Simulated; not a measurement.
A set of 12 reactions (substitution), with CCSD(T)/CBS values in kJ/mol:

```
                                                                     reaction     ΔE
                                             `C=CCCC` + HCl → `CCCCl` + `C=C`   26.9
                               `NBOC[SiH2]F` + H₂Te → `F[SiH2]C[TeH]` + `NBO`  -87.9
                                             `NC1CO1` + HCl → `ClC1CO1` + NH₃   13.9
                    `C=C(F)[SiH2][SeH]` + `C=N` → `C=NC(=C)F` + `[SiH3][SeH]`   12.2
         `C#C[O][GeH2][SiH3]` + `CC(N)=O` → `C#CNC(C)=O` + `[OH][GeH2][SiH3]`   -8.0
                  `N=C[SiH](N)F` + `[OH][AlH2]` → `N=C[O][AlH2]` + `N[SiH2]F`   18.6
                          `CC(C)C(C)C(C)C` + `S=CS` → `CSC=S` + `CC(C)CC(C)C`   -9.5
                                  `C[Si]N` + `NC[SeH]` → `C[Se]CN` + `N[SiH]`   28.8
`[CH3][GeH]([F])[SiH3]` + `[OH][Cd][Cl]` → `C[O][Cd][Cl]` + `[F][GeH2][SiH3]`  109.6
                                  `N=C(O)C=CF` + `C=N` → `C=NC(=N)O` + `C=CF`    4.6
                 `O[CH]([SiH3])[GeH3]` + `[AsH3]` → `OC([SiH3])[AsH2]` + GeH₄    6.9
                                   `CC/C=C/[SiH3]` + HBr → `CC/C=C\Br` + SiH₄   49.1
```

Calculated with an electronic-structure code (gas phase, PBE0-D4/def2-TZVP geometries, no zero-point term in ΔE). CCSD(T)/CBS is the MP2 limit (def2-TZVPP, def2-QZVPP) plus CCSD(T) − MP2 in def2-TZVPP, frozen cores. This one scheme is used for every species. Double bonds are as drawn, so ΔE can hold a change between cis and trans. DFT in def2-TZVPP. B3LYP here is the variant with VWN-RPA as its local correlation; programs differ in this. Elements past krypton have def2 core potentials. For As, Br, Cd, Ge, Se, Te outer-core shells are correlated without core-valence functions, which leaves a few kJ/mol of doubt a bond. Scalar relativity is left out up to krypton. One conformer a species, not always the lowest.

Q: Give the mean, mean absolute and largest difference (level minus CCSD(T)/CBS, kJ/mol) for: PBE-D4, PBE0-D4, B3LYP-D4, ωB97X-V, ωB97M-V, B2PLYP, r2SCAN, B3LYP, MP2/def2-TZVPP, SCS-MP2/def2-TZVPP, HF/def2-QZVPP, MP2/def2-QZVPP, SCS-MP2/def2-QZVPP, HF/CBS(def2). (Best estimate.)

A: Computed: 
```csv
level,mean,mean absolute,largest
PBE-D4,-3.5,5.9,-11.4
PBE0-D4,-2.0,4.6,-10.3
B3LYP-D4,-2.6,5.9,-13.7
ωB97X-V,-0.9,4.9,14.8
ωB97M-V,0.3,3.1,10.3
B2PLYP,-2.8,4.9,-9.6
r2SCAN,-3.4,5.7,-14.5
B3LYP,-4.2,7.5,16.3
MP2/def2-TZVPP,-0.7,2.9,-5.0
SCS-MP2/def2-TZVPP,-1.5,2.6,-5.5
HF/def2-QZVPP,-3.7,10.4,-22.5
MP2/def2-QZVPP,-0.7,2.7,-9.5
SCS-MP2/def2-QZVPP,-1.5,1.8,-3.5
HF/CBS(def2),-3.7,10.4,-22.5
```

The largest T1 diagnostic in the set is 0.018, for `S=CS` (customary mark 0.02).

CCSD(T)/CBS is a level of theory with its own doubt, and the functionals carry their triple-zeta basis error, so these figures describe this set and don't rank the functionals.

Wall-clock times of runs on species here (2 to 26 atoms): PBE-D4/def2-TZVPP single point (46 runs), 0.25 to 17 s each on 2 to 6 threads, plus one NVIDIA H100 GPU for 3 of the runs; B3LYP-D4/def2-TZVPP single point (46 runs), 0.25 to 16 s each on 2 to 6 threads, plus one NVIDIA H100 GPU for 3 of the runs; B97M-V/def2-TZVPP single point (37 runs), 0.7 to 46 s each on 2 to 6 threads, plus one NVIDIA H100 GPU for 2 of the runs; CCSD(T)/def2-QZVPP single point (12 runs), 0.95 s to 2.5 min each on 2 threads, plus one NVIDIA H100 GPU for 2 of the runs; MP2/def2-QZVPP single point (34 runs), 4.2 to 49 s each on 2 to 6 threads, plus one NVIDIA H100 GPU for 4 of the runs; PBE0-D4/def2-TZVP vibrational analysis (34 runs), 1.5 s to 4 min each on 2 to 4 threads. They ran on various AMD EPYC, Arm Neoverse and Intel Xeon processors (where recorded). Some hosts and some GPUs were shared, and the program was a development build.
